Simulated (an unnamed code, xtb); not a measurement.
One start relaxed at several levels (xtb for GFN2-xTB, else the unnamed code in def2-TZVP; correlated levels with the program's default frozen cores; the unnamed code runs restricted): CH4Cl2Si (intended: SMILES C[SiH](Cl)Cl), torsions set: H5-C1-Si2-Cl3 = -120 deg.

```xyz
8

C      0.1427    -0.8182     0.6137
Si    -0.1875     0.7150    -0.3982
Cl     1.6295     1.6373    -0.8794
Cl    -1.1900     0.1860    -2.1585
H     -0.2578    -1.7055     0.0819
H      1.2361    -0.9363     0.7593
H     -0.3540    -0.7231     1.6011
H     -1.0191     1.6449     0.3800
```
Charge 0, spin multiplicity 1.

MP2 started from a stationary point reached with B3LYP (VWN5)/def2-TZVP. The start has about Cs symmetry, which a relaxation tends to keep; saddle points are then followed down their imaginary modes, and whether a run stops on one can hang on numerical noise. Bonds are judged by distance (1.2 times the sum of covalent radii, 1.32 for bridging hydrogen, 1.5 where pieces are held stiffly; atoms across a flat four-ring of two O, N, S or halogen bridges, and doubly bridged s-block atoms, are not joined).

```json
[
 {"level": "GFN2-xTB", "first stationary point": "first-order saddle, 109i cm⁻¹", "lowering from it (kcal/mol)": "0.7", "final structure": "same bonds", "point group": "Cs", "Cl–Si bonds (Å)": "2.021", "C–Si bonds (Å)": "1.897", "C–H bonds (Å)": "1.086 to 1.088", "lowest mode (cm⁻¹)": "111", "rough cost (core-s, shared machine)": "-"},
 {"level": "PBE", "first stationary point": "first-order saddle, 154i cm⁻¹", "lowering from it (kcal/mol)": "1.4", "final structure": "same bonds", "point group": "Cs", "Cl–Si bonds (Å)": "2.066", "C–Si bonds (Å)": "1.860", "C–H bonds (Å)": "1.099 to 1.100", "lowest mode (cm⁻¹)": "155", "rough cost (core-s, shared machine)": "400"},
 {"level": "B3LYP (VWN5)", "first stationary point": "first-order saddle, 160i cm⁻¹", "lowering from it (kcal/mol)": "1.5", "final structure": "same bonds", "point group": "Cs", "Cl–Si bonds (Å)": "2.064", "C–Si bonds (Å)": "1.855", "C–H bonds (Å)": "1.091 to 1.092", "lowest mode (cm⁻¹)": "161", "rough cost (core-s, shared machine)": "700"},
 {"level": "MP2", "first stationary point": "first-order saddle, 174i cm⁻¹", "lowering from it (kcal/mol)": "1.8", "final structure": "same bonds", "point group": "Cs", "Cl–Si bonds (Å)": "___", "C–Si bonds (Å)": "___", "C–H bonds (Å)": "1.091 to 1.092", "lowest mode (cm⁻¹)": "___", "rough cost (core-s, shared machine)": "2000 (from a pre-relaxed start)"}
]
```

Estimate the withheld MP2 entries.


- MP2, Cl–Si bonds (Å): 2.049
- MP2, C–Si bonds (Å): 1.848
- MP2, lowest mode (cm⁻¹): 175
